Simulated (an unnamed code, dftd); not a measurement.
System: C2H2ClF, charge 0, singlet. C2H2ClF ((Z)-1-chloro-2-fluoroethene, SMILES F/C=C\Cl).
B3LYP-D3(BJ)/def2-TZVP minimum from the unnamed code:
```xyz
6

F     -1.7752     0.2382    -0.0581
C     -1.0067    -0.8329     0.1643
C      0.3143    -0.7877     0.1622
Cl     1.2240     0.6469    -0.1252
H     -1.5702    -1.7379     0.3456
H      0.8929    -1.6792     0.3469
```

Property: enthalpy of formation at 298 K (by atomisation, with harmonic B3LYP-D3(BJ) thermal terms and the atoms' measured values of the G2/97 table; no spin-orbit terms), in kJ/mol. Open shells are spin-unrestricted; no spin-orbit coupling. Correlated methods leave the cores frozen. Rows without X2C or -DK are non-relativistic. CBS(X,Y): correlation extrapolated as X^-3, Hartree-Fock from the larger set (Q,5: extrapolated as (X+1)exp(-9√X)). A bracket is a step between two methods taken in the basis named. Functionals run without relativity, which enters their misses. Double hybrids freeze cores in their MP2 part. '+ core + X2C': CCSD(T) terms for core correlation (cc-pwCVTZ, 1s frozen past Ne) and scalar relativity (cc-pVTZ-DK). Where a partner has so few electrons that a lower coupled-cluster level is exact, that level stands in.

```json
[
 {"level": "wB97M-V/def2-TZVPD", "program": "unnamed code", "enthalpy of formation at 298 K (kJ/mol)": "-167.8", "difference against the last row": "-1.8"},
 {"level": "B2PLYP-D3(BJ)/def2-TZVPD", "program": "unnamed code + dftd3", "enthalpy of formation at 298 K (kJ/mol)": "-140.4", "difference against the last row": "25.6"},
 {"level": "MP2/cc-pV(T+d)Z", "program": "unnamed code", "enthalpy of formation at 298 K (kJ/mol)": "-162.3", "difference against the last row": "3.7"},
 {"level": "MP2/CBS(cc-pV(T+d)Z,cc-pV(Q+d)Z)", "program": "unnamed code", "enthalpy of formation at 298 K (kJ/mol)": "-231.5", "difference against the last row": "-65.5"},
 {"level": "CCSD/cc-pV(T+d)Z", "program": "unnamed code", "enthalpy of formation at 298 K (kJ/mol)": "-37.3", "difference against the last row": "128.7"},
 {"level": "CCSD/cc-pV(Q+d)Z", "program": "unnamed code", "enthalpy of formation at 298 K (kJ/mol)": "-74.3", "difference against the last row": "91.7"},
 {"level": "CCSD(T)/cc-pV(T+d)Z", "program": "unnamed code", "enthalpy of formation at 298 K (kJ/mol)": "-87.8", "difference against the last row": "78.2"},
 {"level": "CCSDT(Q)/cc-pV(D+d)Z", "program": "unnamed code", "enthalpy of formation at 298 K (kJ/mol)": "37.7", "difference against the last row": "203.7"},
 {"level": "CCSD(T)/CBS(cc-pV(Q+d)Z,cc-pV(5+d)Z) + [CCSDT(Q) - CCSD(T)]/cc-pV(D+d)Z + core + X2C", "program": "unnamed code", "enthalpy of formation at 298 K (kJ/mol)": "-166.0", "difference against the last row": "0.0"}
]
```
